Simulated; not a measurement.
`C[Si](C)(C)C#Cc1ccc(-c2ccc(-c3ccc(C#C[Si](C)(C)C)o3)o2)o1`, relaxed as a singlet with RKS PBE-D4/def2-SVP, starting from the GFN2-xTB geometry. Force threshold 0.03 eV/Å.

Single mean-field runs in def2-SVP are fitted with def2-universal-jkfit.

Start:

```xyz
51

C     6.9054   -1.1089    5.3184
Si    7.5541   -1.9512    3.7362
C     9.1213   -1.0779    3.0912
C     7.9040   -3.8010    4.0394
C     6.2353   -1.8110    2.4345
C     5.3777   -1.7267    1.5839
C     4.3797   -1.6226    0.6060
C     4.3755   -2.0363   -0.7084
C     3.1212   -1.6797   -1.2294
C     2.4346   -1.0712   -0.2004
C     1.1207   -0.5104   -0.1448
C     0.4553    0.0956    0.8986
C    -0.8050    0.4603    0.4020
C    -0.8340    0.0567   -0.9153
C    -1.8711    0.1809   -1.8923
C    -1.9330   -0.2090   -3.2132
C    -3.2028    0.1717   -3.6766
C    -3.8405    0.7702   -2.6117
C    -5.1237    1.3272   -2.5253
C    -6.2319    1.8094   -2.4482
Si   -7.9324    2.5498   -2.3278
C    -8.1058    3.3300   -0.5969
C    -9.2114    1.1579   -2.5814
C    -8.1071    3.8714   -3.6915
O    -3.0275    0.7743   -1.5271
O     0.3378   -0.5338   -1.2495
O     3.1968   -1.0363    0.9127
H     7.6324   -1.1542    6.1247
H     6.6780   -0.0623    5.1381
H     5.9951   -1.5863    5.6688
H     8.9276   -0.0327    2.8697
H     9.4826   -1.5437    2.1792
H     9.9260   -1.1156    3.8202
H     8.6677   -3.9400    4.7997
H     7.0105   -4.3218    4.3703
H     8.2504   -4.2881    3.1325
H     5.1770   -2.5328   -1.2166
H     2.7531   -1.8419   -2.2217
H     0.8407    0.2492    1.8856
H    -1.5978    0.9532    0.9256
H    -1.1588   -0.7051   -3.7621
H    -3.6082    0.0299   -4.6575
H    -9.0838    3.7829   -0.4577
H    -7.3596    4.1035   -0.4406
H    -7.9740    2.5850    0.1823
H   -10.2276    1.5355   -2.5080
H    -9.1010    0.6980   -3.5592
H    -9.0954    0.3766   -1.8360
H    -9.0826    4.3489   -3.6563
H    -7.9901    3.4341   -4.6788
H    -7.3554    4.6481   -3.5854
```

```json
{"step": "1", "energy (eV)": "-45030.5821", "largest force component (eV/Å)": "2.594", "SCF passes": "22"}
{"step": "2", "energy (eV)": "-45030.9800", "largest force component (eV/Å)": "0.597", "SCF passes": "21"}
{"step": "3", "energy (eV)": "-45031.0201", "largest force component (eV/Å)": "0.187", "SCF passes": "22"}
{"step": "4", "energy (eV)": "-45031.0226", "largest force component (eV/Å)": "0.090", "SCF passes": "22"}
{"step": "5", "energy (eV)": "-45031.0232", "largest force component (eV/Å)": "0.042", "SCF passes": "22"}
{"step": "6", "energy (eV)": "-45031.0238", "largest force component (eV/Å)": "0.004", "SCF passes": "22"}
```

Force components are those of the run's own axes.

End:

Cartesian coordinates in Å:
```
C 6.938 -1.127 5.308
Si 7.586 -1.962 3.742
C 9.146 -1.093 3.119
C 7.937 -3.793 4.059
C 6.279 -1.829 2.441
C 5.399 -1.738 1.575
C 4.411 -1.644 0.579
C 4.374 -2.049 -0.753
C 3.100 -1.682 -1.262
C 2.426 -1.070 -0.210
C 1.120 -0.493 -0.095
C 0.449 0.117 0.958
C -0.828 0.488 0.458
C -0.861 0.083 -0.871
C -1.864 0.177 -1.890
C -1.901 -0.227 -3.221
C -3.179 0.148 -3.712
C -3.855 0.759 -2.658
C -5.138 1.324 -2.551
C -6.271 1.817 -2.473
Si -7.961 2.557 -2.344
C -8.130 3.328 -0.627
C -9.240 1.186 -2.587
C -8.145 3.873 -3.688
O -3.040 0.773 -1.543
O 0.324 -0.515 -1.210
O 3.211 -1.044 0.905
H 7.694 -1.183 6.119
H 6.709 -0.058 5.123
H 6.011 -1.618 5.666
H 8.949 -0.021 2.915
H 9.512 -1.559 2.181
H 9.956 -1.158 3.875
H 8.722 -3.909 4.835
H 7.025 -4.317 4.408
H 8.290 -4.295 3.136
H 5.188 -2.554 -1.284
H 2.707 -1.838 -2.271
H 0.850 0.268 1.965
H -1.641 0.992 0.990
H -1.092 -0.731 -3.760
H -3.581 -0.002 -4.719
H -9.133 3.786 -0.504
H -7.369 4.119 -0.469
H -7.999 2.565 0.167
H -10.269 1.597 -2.518
H -9.127 0.708 -3.581
H -9.130 0.399 -1.814
H -9.153 4.336 -3.643
H -8.015 3.431 -4.697
H -7.390 4.675 -3.566
```

By distances, no bond broke or formed. The bond that changes most is C5–C6, from 1.21 to 1.24 Å (atoms count from 1).

No frequencies were taken in this run, so the end may be a saddle point.

Hardware: 2 threads of AMD EPYC 7R13 on a shared host and a share (18 GiB) of an NVIDIA H100 80GB HBM3. Wall time 17 s.
